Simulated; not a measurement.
Isolated molecules relaxed with PBE0-D4/def2-TZVP; ΔE leaves out vibrations. CCSD(T)/CBS adds triple-zeta CCSD(T) − MP2 to the extrapolated MP2 energy (def2 sets, frozen cores). This one scheme is used for every species. Functionals use def2-TZVPP. B3LYP here is the variant with VWN-RPA as its local correlation; programs differ in this. One conformer a species, not always the lowest.

Reaction (ligand exchange at a B–C bond): `BC(=C)S` + `[AlH2][SH]` → `B[S][AlH2]` + `C=CS`

Problem. Is it downhill or uphill in electronic energy at CCSD(T)/CBS, and by how much? (An estimate is asked.)

Solution. The program gave: Downhill: ΔE = -51.5 kJ/mol.

Problem. What do these levels give: B3LYP-D4, r2SCAN0-D4, BHLYP-D4, ωB97X-V, PBE, BLYP, B3LYP, HF/def2-SVP, HF/def2-TZVPP, MP2/def2-QZVPP, SCS-MP2/def2-QZVPP, HF/CBS(def2)? (Best estimate.)

Solution. Computed: B3LYP-D4 -49.4, r2SCAN0-D4 -53.3, BHLYP-D4 -49.4, ωB97X-V -51.5, PBE -54.3, BLYP -50.4, B3LYP -50.8, HF/def2-SVP -50.6, HF/def2-TZVPP -47.8, MP2/def2-QZVPP -53.0, SCS-MP2/def2-QZVPP -51.2, HF/CBS(def2) -47.6 kJ/mol.

Largest T1 diagnostic among the species: 0.014.

At CCSD(T), def2-SVP lies −4.8 kJ/mol from the extrapolated value and def2-TZVPP +0.5 kJ/mol. In def2-TZVPP, CCSD(T) changes the Hartree–Fock value by −3.2 kJ/mol (the triples alone add −0.3 kJ/mol) and MP2 changes it by −5.0 kJ/mol.

Wall-clock times of runs on species here (5 to 9 atoms): CCSD(T)/def2-SVP single point (4 runs), 0.5 to 2.1 s each; CCSD(T)/def2-QZVPP single point (2 runs), 59 s to 5.6 min each. They ran on 2 to 4 threads of various Arm Neoverse and Intel Xeon processors (where recorded). Some hosts were shared with other jobs. The program was a development build.
